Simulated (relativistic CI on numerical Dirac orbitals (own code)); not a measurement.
The 5f ions of charge 3+

Computed by Dirac-Coulomb-Breit CI, orbitals from a KLI potential per configuration, QED by a radiative potential, valence Slater integrals scaled by 0.85 (own radial code, finite nucleus).

Each species is treated in one configuration, given outside its closed core, with all valence electrons in the open shell. Radial values are for the open shell of highest l, unscaled and averaged over j; ζ includes the Breit term. Labels give the leading LS character, summed over repeated terms.

| Ion | Configuration | Its lowest level | LS weight (%) | ζ (cm⁻¹) | g_J | g√(J(J+1)) | F² (cm⁻¹) | F⁴ (cm⁻¹) |
| --- | --- | --- | --- | --- | --- | --- | --- | --- |
| Th³⁺ | 5f | ? | ? | ? | ? | ? | ? | ? |
| Pa³⁺ | 5f² | ³H4 | 91 | 1361 | 0.819 | 3.66 | 65060 | 41950 |
| U³⁺ | 5f³ | ⁴I°9/2 | 88 | 1639 | 0.751 | 3.73 | 68900 | 44540 |
| Np³⁺ | 5f⁴ | ⁵I4 | 86 | 1928 | 0.630 | 2.82 | 72450 | 46930 |
| Pu³⁺ | 5f⁵ | ⁶H°5/2 | 74 | 2230 | 0.380 | 1.12 | 75790 | 49180 |
| Am³⁺ | 5f⁶ | ⁷F0 | 52 | 2545 |  | 0.00 | 78960 | 51310 |
| Cm³⁺ | 5f⁷ | ⁸S°7/2 | 82 | 2876 | 1.942 | 7.71 | 81990 | 53350 |
| Bk³⁺ | 5f⁸ | ⁷F6 | 75 | 3223 | 1.450 | 9.39 | 84900 | 55300 |
| Cf³⁺ | 5f⁹ | ⁶H°15/2 | 70 | 3587 | 1.285 | 10.26 | 87710 | 57190 |
| Es³⁺ | 5f¹⁰ | ⁵I8 | 76 | 3968 | 1.216 | 10.32 | 90440 | 59020 |
| Fm³⁺ | 5f¹¹ | ⁴I°15/2 | 90 | 4369 | 1.185 | 9.47 | 93100 | 60800 |
| Md³⁺ | 5f¹² | ³H6 | 97 | 4789 | 1.161 | 7.52 | 95690 | 62530 |
| No³⁺ | 5f¹³ | ²F°7/2 | 100 | 5229 | 1.142 | 4.53 |  |  |

(1) Fill in the row of Th³⁺.

At low charge ζ of a weakly bound d or f electron comes out too small.

Answers

(1) Its lowest level ²F°5/2; LS weight (%) 100; ζ (cm⁻¹) 1091; g_J 0.856; g√(J(J+1)) 2.53.

Run times: 13 timed runs behind this needed 0.23 to 0.36 s of wall time each (median 0.28 s), on one thread (processor not recorded).
